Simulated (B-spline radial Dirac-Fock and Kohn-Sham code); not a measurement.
**Relativistic shifts of the levels of Lr⁶⁰⁺**

System: Lr⁶⁰⁺ in the configuration 1s2 2s2 2p6 3s2 3p6 3d10 4s2 4p6 4d7.

Both columns are ΔSCF binding energies of the configuration average from an atomic code on a B-spline grid: non-relativistic Hartree-Fock with a point nucleus, and Dirac-Fock with a finite nucleus and the Coulomb interaction alone, averaged over the two j levels with weights 2j+1.

```csv
shell,Hartree-Fock (eV),Dirac-Fock (eV),shift (eV),shift (%)
1s,131067.7,157503.3,+26435.65,+20.17
2s,26180.0,33687.4,+7507.41,+28.68
2p,25498.1,28150.3,+2652.21,+10.40
3s,9255.6,11307.1,+2051.42,+22.16
3p,8926.5,9750.7,+824.19,+9.23
4s,4445.0,5161.2,+716.20,+16.11
4p,4283.7,4587.8,+304.11,+7.10
4d,4005.7,4039.8,+34.16,+0.85
```

Relativity binds 1s, 2s, 2p, 3s, 3p, 4s, 4p, 4d more strongly, among those listed most of all 2s in relative terms.

Values without a named source are computed, but for edge energies of neutral atoms, which are taken from tables.
